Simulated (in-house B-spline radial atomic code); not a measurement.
## Ionising Rn80+ with different functionals

Computed with an all-electron radial atomic-structure program (B-spline basis): scalar-relativistic (spin-free X2C) Hamiltonian, Fermi nucleus of rms radius 5.6915 fm, spin-polarised at highest spin, spherical fractional occupations for the functionals. The ionisation energy is the difference of two self-consistent energies, [He] 2s2 2p2 → [He] 2s2 2p1, without Breit or QED terms; ε is the level of the shell that loses the electron (its least bound occupied spin orbital). There is no spin-orbit coupling in this Hamiltonian.

Hybrids are left out here: with spherical fractional occupations of an open shell their exact exchange keeps a self-interaction that integer-occupation calculations don't have.

| method | rung | ΔSCF (eV) | -ε(2p) (eV) |
| --- | --- | --- | --- |
| LDA PW92 | LDA | 24346.3 | 24142.4 |
| LDA VWN5 | LDA | 24346.3 | 24142.4 |
| PW91 | GGA | 24357.5 | 24153.3 |
| AM05 | GGA | 24345.3 | 24141.8 |
| TPSS | meta-GGA | 24358.3 | 24155.2 |

**Question.** How do they compare with the NIST value?

**Answer.** NIST lists 26310 eV ± 150 (tabulated theory, ground level to ground level). Errors run from -1964.7 to -1951.7 eV. The correlated functionals all miss on the same side by more than they spread, so the cause is common to them (spin-orbit coupling, Breit-QED terms, multiplet and fine-structure energies, or a listed next ion that isn't the cheapest removal here) and closeness doesn't rank the functionals.

Cost: 5 timed runs behind this needed 0.07 to 0.13 s of wall time each (median 0.09 s), on one thread (processor not recorded).
